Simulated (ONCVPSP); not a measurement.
cobalt (Co): ONCV pseudisation with LDA (Perdew-Wang 92), scalar-relativistic reference atom.

Input for ONCVPSP 4.0.1:

```
# ATOM AND REFERENCE CONFIGURATION
# atsym  z   nc   nv     iexc    psfile
  Co 27.00    3    4  -001012      upf
#
#   n    l    f
    1    0    2.00
    2    0    2.00
    2    1    6.00
    3    0    2.00
    3    1    6.00
    3    2    7.00
    4    0    2.00
#
# PSEUDOPOTENTIAL AND OPTIMIZATION
# lmax
    2
#
#   l,   rc,      ep,       ncon, nbas, qcut
    0    1.15    0.00    4    7    8.70
    1    0.80    0.00    4    9    8.60
    2    1.30    0.00    4    9   10.60
#
# LOCAL POTENTIAL
# lloc, lpopt,  rc(5),   dvloc0
    4    5    0.50    0.00
#
# VANDERBILT-KLEINMAN-BYLANDER PROJECTORs
# l, nproj, debl
    0    2    3.40
    1    2    2.00
    2    3    0.90
#
# MODEL CORE CHARGE
# icmod, fcfact, rcfact
    3    3.75    1.05
#
# LOG DERIVATIVE ANALYSIS
# epsh1, epsh2, depsh
   -5.00    5.00    0.04
#
# OUTPUT GRID
# rlmax, drl
    6.00    0.01
#
# TEST CONFIGURATIONS
# ncnf
    4
# nvcnf
#   n    l    f
    4
    3    0    2.00
    3    1    6.00
    3    2    7.00
    4    0    1.00
#
    4
    3    0    2.00
    3    1    6.00
    3    2    7.00
    4    0    0.00
#
    4
    3    0    2.00
    3    1    6.00
    3    2    6.00
    4    0    0.00
#
    4
    3    0    2.00
    3    1    5.00
    3    2    7.00
    4    0    2.00
#
```

Command:

```bash
oncvpsp.x < Co.dat > Co.out
```

Output (shortened: citation, most of the input echo, consistency checks and plot data are left out):

```
ONCVPSP  (Optimized Norm-Conservinng Vanderbilt PSeudopotential)
scalar-relativistic version 4.0.1

#   n    l    f        energy (Ha)
    1    0    2.00    -2.7843962E+02
    2    0    2.00    -3.2967196E+01
    2    1    6.00    -2.8276502E+01
    3    0    2.00    -3.7437557E+00
    3    1    6.00    -2.4076513E+00
    3    2    7.00    -3.1094340E-01
    4    0    2.00    -2.0850416E-01

Reference configufation results
  iterations    30
  all-electron total energy (Ha)   -1.39077762D+03

Begin loop to  construct optimized pseudo wave functions
and semi-local pseudopoentials for all angular momenta

Calculating optimized projector #   1

 for l=   0

    Fraction of norm inside rc  0.894346
    Optimizing pswf for qcut=   8.70 a_B^-1,  ecut=  37.86 Ha
    Residual kinetic energy error=  2.65D-04 Ha

    Energy error per electron        Cutoff
         Ha          eV             Ha
         0.01000     0.27211       24.93
         0.00100     0.02721       33.07
         0.00010     0.00272       64.61
         0.00001     0.00027       99.74

Calculating optimized projector #   2

 for l=   0

    Fraction of norm inside rc  0.031144
    Optimizing pswf for qcut=   8.70 a_B^-1,  ecut=  37.86 Ha
    Residual kinetic energy error=  8.72D-05 Ha

    Energy error per electron        Cutoff
         Ha          eV             Ha
         0.01000     0.27211        8.89
         0.00100     0.02721       28.57
         0.00010     0.00272       37.56
         0.00001     0.00027       83.76

WARNING wellstate: negative energy specified for n= 4 l=  1
WARNING scattering state with energy  0.25000000
WARNING will be used for the first projector

   Wellstate for l =  1  n =  4
     eigenvalue =   0.2500
     asymptotic potential =   0.7500
     half-point radius =  3.2628

Calculating optimized projector #   1

 for l=   1

    Fraction of norm inside rc  0.538269
    Optimizing pswf for qcut=   8.60 a_B^-1,  ecut=  36.99 Ha
    Residual kinetic energy error=  1.18D-03 Ha

    Energy error per electron        Cutoff
         Ha          eV             Ha
         0.01000     0.27211       27.56
         0.00100     0.02721       48.18
         0.00010     0.00272      368.43
         0.00001     0.00027      437.63

Calculating optimized projector #   2

 for l=   1

    Fraction of norm inside rc  0.041757
    Optimizing pswf for qcut=   8.60 a_B^-1,  ecut=  36.99 Ha
    Residual kinetic energy error=  1.49D-04 Ha

    Energy error per electron        Cutoff
         Ha          eV             Ha
         0.01000     0.27211       21.32
         0.00100     0.02721       29.35
         0.00010     0.00272       51.61
         0.00001     0.00027      349.98

   Wellstate for l =  2  n =  4
     eigenvalue =   0.5891
     asymptotic potential =   1.0891
     half-point radius =  4.0185

   Wellstate for l =  2  n =  5
     eigenvalue =   1.4891
     asymptotic potential =   1.9891
     half-point radius =  4.2114

Calculating optimized projector #   1

 for l=   2

    Fraction of norm inside rc  0.732356
    Optimizing pswf for qcut=  10.60 a_B^-1,  ecut=  56.14 Ha
    Residual kinetic energy error=  1.03D-04 Ha

    Energy error per electron        Cutoff
         Ha          eV             Ha
         0.01000     0.27211       42.51
         0.00100     0.02721       49.62
         0.00010     0.00272       57.97
         0.00001     0.00027      175.62

Calculating optimized projector #   2

 for l=   2

    Fraction of norm inside rc  0.086509
    Optimizing pswf for qcut=  10.60 a_B^-1,  ecut=  56.14 Ha
    Residual kinetic energy error=  4.33D-05 Ha

    Energy error per electron        Cutoff
         Ha          eV             Ha
         0.01000     0.27211       37.87
         0.00100     0.02721       46.84
         0.00010     0.00272       53.79
         0.00001     0.00027       74.96

Calculating optimized projector #   3

 for l=   2

    Fraction of norm inside rc  0.060507
    Optimizing pswf for qcut=  10.60 a_B^-1,  ecut=  56.14 Ha
    Residual kinetic energy error=  9.66D-05 Ha

    Energy error per electron        Cutoff
         Ha          eV             Ha
         0.01000     0.27211       39.61
         0.00100     0.02721       48.89
         0.00010     0.00272       56.42
         0.00001     0.00027       81.30

Construct Vanderbilt / Kleinmman-Bylander projectors

B matrix Hermiticity error, ll=   0
   1   2    3.6777E-04

  Orthonormal projector coefficients  3.1391E+01  3.2999E+00

B matrix Hermiticity error, ll=   1
   1   2    3.2970E-04

  Orthonormal projector coefficients  2.2026E+01  4.6650E+00

B matrix Hermiticity error, ll=   2
   1   2    8.9380E-05
   1   3   -1.5989E-04
   2   3    3.4594E-05

  Orthonormal projector coefficients  2.2377E+01 -8.5104E+00 -5.1776E+00

Model core correction analysis
  based on d2Exc/dn_idn_j

d2excae - all-electron derivatives

   -4.107385D-02   -3.845233D-02   -2.861423D-02   -2.256205D-03
   -3.845246D-02   -3.691757D-02   -2.807821D-02   -2.740832D-03
   -2.861455D-02   -2.807842D-02   -2.542895D-02   -7.106564D-03
   -2.256203D-03   -2.740763D-03   -7.105186D-03   -2.904129D-02

d2excps - pseudofunction derivatives with no core correction

   -4.690739D-02   -4.195088D-02   -3.099387D-02   -2.768176D-03
   -4.195131D-02   -4.004269D-02   -3.128696D-02   -2.995244D-03
   -3.099421D-02   -3.128717D-02   -2.773423D-02   -7.122002D-03
   -2.768283D-03   -2.995188D-03   -7.120626D-03   -2.907872D-02

rms 2nd derivative error    2.575921E-03

rmatch, rhocmatch    0.3991   46.4412

Teter function model core charge with specified parameters

d2excps - pseudofunction derivatives with core correction

   -4.251164D-02   -4.003956D-02   -3.044547D-02   -2.465695D-03
   -4.003963D-02   -3.899222D-02   -3.093554D-02   -2.866141D-03
   -3.044570D-02   -3.093573D-02   -2.759936D-02   -7.085748D-03
   -2.465700D-03   -2.866077D-03   -7.084372D-03   -2.905787D-02

rms 2nd derivative error    1.566762E-03

Pseudoatom total energy -143.601083

Diagnostic tests using Vanderbilt-Kleinman-Bylander pseudopotentials
  1 or more projectors used as specified by nproj input data

   l    rcore       rmatch      e in        delta e   norm test  slope test

   0   1.1504842   1.1854154  -3.7437557  -0.0000037   1.0001850   1.0001847
   0   1.1504842   1.1854154  -0.2085042   0.0000076   1.0000680   1.0000599

   1   0.8035295   0.8279264  -2.4076513  -0.0000665   1.0001885   1.0002703
   1   0.8035295   0.8279264   0.2500000   0.0000236   1.0004642   1.0004642

   2   1.3044825   1.3440894  -0.3109434  -0.0000045   1.0001206   1.0001286
   2   1.3044825   1.3440894   0.5890566  -0.0000019   1.0002354   1.0002354
   2   1.3044825   1.3440894   1.4890566   0.0000131   1.0002798   1.0002798

 Testing for bound ghosts
   n   l    E NL Schr. Eq   E Basis Diag.   E Cutoff

   1   0       -3.743759       -3.743743    143.11
   2   0       -0.208497        0.047156    143.11

   2   1       -2.407718       -2.398854    610.67

   3   2       -0.310948       -0.305797    325.71

 Testing for highly-localized positive-energy ghosts
       l    <radius>/rc     E Basis Diag.   E Cutoff

       0        0.342934        7.344603    143.11  WARNING - GHOST(+)

Test configuration 0

   n   l     f        eae           eps        diff
   1   0  2.0000 -278.43961764
   2   0  2.0000  -32.96719592
   2   1  6.0000  -28.27650171
   3   0  2.0000   -3.74375572   -3.74375942   -3.70D-06
   3   1  6.0000   -2.40765133   -2.40771780   -6.65D-05
   3   2  7.0000   -0.31094340   -0.31094793   -4.54D-06
   4   0  2.0000   -0.20850416   -0.20849659    7.56D-06

    Total energies and differences
      AE_ref= -1.39077762D+03  AE_tst= -1.39077762D+03  dif=  0.00D+00
      PS_ref= -1.43601083D+02  PS_tst= -1.43601083D+02  dif= -1.42D-13
      PSP excitation error=  1.42D-13

Test configuration 1

   n   l     f        eae           eps        diff
   1   0  2.0000 -278.76873356
   2   0  2.0000  -33.28926021
   2   1  6.0000  -28.59917884
   3   0  2.0000   -4.07085381   -4.07101298   -1.59D-04
   3   1  6.0000   -2.73511712   -2.73516609   -4.90D-05
   3   2  7.0000   -0.63530746   -0.63561425   -3.07D-04
   4   0  1.0000   -0.48042691   -0.48033317    9.37D-05

    Total energies and differences
      AE_ref= -1.39077762D+03  AE_tst= -1.39043626D+03  dif=  3.41D-01
      PS_ref= -1.43601083D+02  PS_tst= -1.43259738D+02  dif=  3.41D-01
      PSP excitation error=  1.17D-05

Test configuration 2

   n   l     f        eae           eps        diff
   1   0  2.0000 -279.15070235
   2   0  2.0000  -33.66025973
   2   1  6.0000  -28.97112778
   3   0  2.0000   -4.44798890   -4.44858854   -6.00D-04
   3   1  6.0000   -3.11245936   -3.11262703   -1.68D-04
   3   2  7.0000   -1.00676468   -1.00758566   -8.21D-04

    Total energies and differences
      AE_ref= -1.39077762D+03  AE_tst= -1.38980865D+03  dif=  9.69D-01
      PS_ref= -1.43601083D+02  PS_tst= -1.42632242D+02  dif=  9.69D-01
      PSP excitation error=  1.28D-04

Test configuration 3

   n   l     f        eae           eps        diff
   1   0  2.0000 -279.88273275
   2   0  2.0000  -34.41401654
   2   1  6.0000  -29.72276643
   3   0  2.0000   -5.15475253   -5.15600505   -1.25D-03
   3   1  6.0000   -3.81085402   -3.81132744   -4.73D-04
   3   2  6.0000   -1.67140736   -1.66932634    2.08D-03

    Total energies and differences
      AE_ref= -1.39077762D+03  AE_tst= -1.38847857D+03  dif=  2.30D+00
      PS_ref= -1.43601083D+02  PS_tst= -1.41302300D+02  dif=  2.30D+00
      PSP excitation error=  2.68D-04

Test configuration 4

   n   l     f        eae           eps        diff
   1   0  2.0000 -279.21767546
   2   0  2.0000  -33.64345585
   2   1  6.0000  -28.96492482
   3   0  2.0000   -4.35630518   -4.36432599   -8.02D-03
   3   1  5.0000   -3.01284002   -3.01687116   -4.03D-03
   3   2  7.0000   -0.87752918   -0.87820324   -6.74D-04
   4   0  2.0000   -0.54756869   -0.54773152   -1.63D-04

    Total energies and differences
      AE_ref= -1.39077762D+03  AE_tst= -1.38807927D+03  dif=  2.70D+00
      PS_ref= -1.43601083D+02  PS_tst= -1.40899971D+02  dif=  2.70D+00
      PSP excitation error= -2.77D-03
```

The run took about 5.4 s on one core of a shared server CPU.
